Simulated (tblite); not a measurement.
Compound: CH₉NPSi₂ (doublet state).
Structure used (GFN2-xTB), in Å, numbered top down from 1:
```
atom  x, y, z in Å
C1    -1.259   -1.191    0.341
N2    -0.315   -0.101    0.457
Si3   -1.012    1.474    0.712
Si4    1.295   -0.495   -0.045
P5     2.663    1.208    0.350
H6    -2.126   -1.008    0.973
H7    -1.608   -1.309   -0.689
H8    -0.797   -2.128    0.649
H9    -1.799    1.873   -0.464
H10   -1.909    1.335    1.864
H11    0.088    2.393    0.963
H12    1.320   -0.859   -1.476
H13    1.692   -1.689    0.722
H14    3.768    0.498   -0.099
```

Computed values, GFN2-xTB/tblite, gas phase, harmonic and unscaled. This tight-binding method is rough: wavenumbers can miss measured ones by several per cent, in bad cases by 10 to 20. Modes of hydrogen on phosphorus and silicon can be 10 to 20 % off. One conformer, not necessarily the lowest. Open shells enter through the occupations alone, without spin polarisation, and single modes of such species can be off by tens of per cent.

Harmonic wavenumbers (cm⁻¹): 34.0, 77.9, 111.7, 127.9, 142.2, 211.7, 246.8, 309.1, 439.6, 489.3, 567.8, 573.5, 592.8, 597.8, 691.9, 735.4, 749.9, 791.5, 803.9, 817.8, 953.1, 1097.3, 1147.8, 1181.8, 1431.3, 1498.6, 1507.4, 2108.9, 2151.8, 2188.5, 2223.3, 2307.4, 2317.4, 2927.2, 2992.3, 3000.7.

A = 3529, B = 1555, C = 1119 MHz; mass 122.001 u (most abundant isotopes); point group C1, symmetry number 1; spin multiplicity 2.

Task: Zero-point energy?

Result: ½Σν̃ = 20074 cm⁻¹ = 240.14 kJ/mol.

Task: Give the ideal-gas entropy at 350 K and 1 bar in the rigid-rotor, harmonic-oscillator model (classical rotation).

Result: Translation 172.10, rotation 120.62, vibration 140.49, spin (R ln 2) 5.76: S = 439.0 J/(mol K).

Task: And Cp and H(350 K) − H(0)?

Result: Cp = 163.96 J/(mol K), of which vibrations give 130.70 (their classical limit is 36 R = 299.3); H(350 K) − H(0) = 36.39 kJ/mol without the zero-point energy, 24.75 from vibrations.

Task: How do the functions run with temperature in this model?

Result: 
```tsv
T (K)	S (J/(mol K))	Cp (J/(mol K))	H − H(0) (kJ/mol)	G − H(0) (kJ/mol)	ln q(vib)
100	295.7	78.7	5.58	-24.00	1.97
200	361.4	115.2	15.26	-57.02	4.63
300	414.8	149.4	28.55	-95.90	7.16
500	503.6	198.9	63.74	-188.08	11.92
800	608.1	245.3	130.95	-355.51	18.24
1000	665.1	265.7	182.15	-482.97	21.99
```

q(vib) and H(0) count from the zero-point level.

Task: What must be added to the electronic energy to get the Gibbs energy at 350 K and 1 bar?

Result: ZPE + [H(350 K) − H(0)] − T·S = 240.14 + 36.39 − 153.64 = 122.89 kJ/mol.

Task: Which modes carry the vibrational entropy at 350 K?

Result: 34.0 cm⁻¹: 24.68; 77.9 cm⁻¹: 17.82; 111.7 cm⁻¹: 14.86; 127.9 cm⁻¹: 13.75; 142.2 cm⁻¹: 12.90; 211.7 cm⁻¹: 9.73 J/(mol K); the other 30 give 46.75 together.

Hindered rotation and anharmonicity are outside this model. Other conformers, if any are populated, would add a mixing term that is left out. The structure is chiral; the term R ln 2 for an equal mix with its mirror image is left out.

The GFN2-xTB harmonic vibrations run behind this (14 atoms in its input) needed 0.39 s of wall time on one thread of Arm Neoverse V2. The host was shared with other jobs, which can slow a run.
